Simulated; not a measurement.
Reaction (substitution at a C–Si bond): `N=C(S)[SiH2]O` + NH₃ → `N=C(N)S` + silanol

Computed with an electronic-structure code on PBE0-D4/def2-TZVP structures; ΔE is electronic, products minus reactants. CBS: MP2 limit from def2 TZ/QZ plus the TZ coupled-cluster correction, frozen cores. This one scheme is used for every species. DFT in def2-TZVPP. B3LYP here is the variant with VWN-RPA as its local correlation; programs differ in this. Each species was taken in one conformer, which may not be the lowest.

Question: Is it downhill or uphill in electronic energy at CCSD(T)/CBS, and by how much? (An estimate is asked.)

Answer: Computed: Uphill: ΔE = +26.3 kJ/mol.

Question: What do these levels give: PBE-D4, ωB97X-V, ωB97M-V, PBE, PBE0, B3LYP, MP2/def2-TZVPP, SCS-MP2/def2-TZVPP, CCSD/def2-TZVPP, SCS-MP2/def2-QZVPP, HF/CBS(def2), CCSD/CBS(def2)? (An estimate is asked.)

Answer: Computed: PBE-D4 19.6, ωB97X-V 14.0, ωB97M-V 19.1, PBE 15.4, PBE0 12.7, B3LYP 12.0, MP2/def2-TZVPP 22.5, SCS-MP2/def2-TZVPP 19.5, CCSD/def2-TZVPP 20.6, SCS-MP2/def2-QZVPP 21.3, HF/CBS(def2) 2.2, CCSD/CBS(def2) 23.4 kJ/mol.

Largest T1 diagnostic among the species: 0.014.

The D4 term adds +6.8 kJ/mol with B3LYP and +3.9 kJ/mol with PBE0; it sums over pairs of atoms, weighted by their polarisabilities, and B3LYP, whose exchange is more repulsive, gets the larger term. In def2-TZVPP, CCSD(T) changes the Hartree–Fock value by +21.5 kJ/mol (the triples alone add +2.9 kJ/mol) and MP2 changes it by +20.4 kJ/mol.

Wall-clock times of runs on species here (4 to 10 atoms): PBE0-D4/def2-TZVPP single point (4 runs), 0.46 to 3.3 s each; wB97X-V/def2-TZVPP single point (4 runs), 1.9 to 8.5 s each; CCSD(T)/def2-TZVPP single point (4 runs), 1.6 s to 2.4 min each; PBE0-D4/def2-TZVP vibrational analysis (3 runs), 7.5 to 29 s each. They ran on 2 to 4 threads of various AMD EPYC, Arm Neoverse and Intel Xeon processors (where recorded). Some hosts were shared, and the program was a development build.
